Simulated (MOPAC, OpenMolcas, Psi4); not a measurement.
C2H4AlCl (SMILES C=[CH][AlH][Cl]): the HOMO–LUMO gap, rung by rung

C2H4AlCl: 8 atoms, total charge 0, spin state singlet. As SMILES, `C=[CH][AlH][Cl]`. Geometry: relaxed at PBE0-D4/def2-TZVP. This is one conformer, not always the lowest.

```xyz
8

C    -0.3605    1.3038   -0.3106
C     0.4556    0.4789    0.3503
Al    0.2796   -1.4373    0.2127
Cl   -1.2642   -2.1561   -1.0229
H    -1.1562    0.9303   -0.9510
H    -0.2768    2.3870   -0.2466
H     1.2268    0.9360    0.9708
H     1.1878   -2.4998    0.9416
```

Each level gives the HOMO–LUMO gap (eV). The values are calculated.

```
                                level            kind     program  value (eV)   CPU time
                                  PM7  semi-empirical       MOPAC       10.00          —
                          HF/def2-SVP    Hartree–Fock  OpenMolcas       12.06          —
                       SVWN5/def2-SVP             LDA  OpenMolcas        4.31          —
PBE-D3(BJ)/def2-SVP (density fitting)             GGA        Psi4        4.48        7 s
                      r2SCAN/def2-SVP        meta-GGA  OpenMolcas        5.01          —
                        PBE0/def2-SVP   global hybrid  OpenMolcas        6.64          —
                      B2PLYP/def2-SVP   double hybrid  OpenMolcas        8.66          —
```

The values span 4.31 to 12.06 eV. Orbital gaps aren't excitation energies, and those of double hybrids come from the SCF part alone; they tend to grow with the share of exact exchange. CPU times are rough (shared hosts): they show what a rung costs within a factor of a few.

Wall time with 8 atoms in the input: Psi4, 7.2 s on one thread of Intel Xeon 6975P-C (Granite Rapids). Time covers all that its run computed. The machines were shared, so the times are rough.
